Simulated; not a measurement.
```yaml
crystal:
  periodic: [false, false, false]
  atoms:
    - {symbol: Cu, position_ang: [0.373856, -0.954039, 0.934161]}
    - {symbol: C, position_ang: [0.350425, -0.895844, 2.831502]}
    - {symbol: O, position_ang: [0.363821, -0.855432, 4.030747]}
    - {symbol: S, position_ang: [0.429357, -0.942285, -1.073372]}
    - {symbol: C, position_ang: [-0.307809, 0.733784, -1.701158]}
    - {symbol: H, position_ang: [-1.228109, 0.872697, -1.255711]}
    - {symbol: H, position_ang: [-0.395481, 0.676791, -2.667173]}
    - {symbol: H, position_ang: [0.264134, 1.507081, -1.250240]}
basis:
  gaussian: {orbitals: aug-cc-pVDZ}
total_charge: -1
magnetization: {spin_polarized: true, initial_magnetization: 1}
hamiltonian: {xc: {name: RPBE}, dispersion: d3bjatm}
```

```sh
$ dft run in.yaml --threads 4 --pin off --events-out ev --progress --plain --max-ram 3916MiB
```

Output, abridged:

```
Functional definition: RPBE
1727 factors; their error is unknown
mean field evaluation 1: about -59478.5675 eV, gradient 2.7e2 eV
mean field evaluation 2: about -58084.2276 eV, gradient 6.3e2 eV
mean field evaluation 4: about -59275.2237 eV, gradient 2.3e2 eV
mean field evaluation 8: about -59642.6300 eV, gradient 2.3e1 eV
mean field evaluation 16: about -59647.4421 eV, gradient 8.8e-2 eV
mean field evaluation 32: about -59647.4422 eV, gradient 3.9e-5 eV
mean field evaluation 64: about -59647.1927 eV, gradient 2.1e0 eV
mean field -59647.44216636 eV, -2192.0030691254 hartree, gradient 4.0e-6 eV, S^2 0.752946; 8 other end points of the search recorded, 0 dependent functions left out
reference -59647.44223715 eV, -2192.0030717267 hartree; 35, 34 occupied and 147, 148 virtual orbitals, 1727 factors
Total energy: -59648.62048494 eV, -2192.0463715345 hartree
```

Hardware: 4 threads of AMD EPYC 9R45 on a shared host. Wall time 4.5 s.
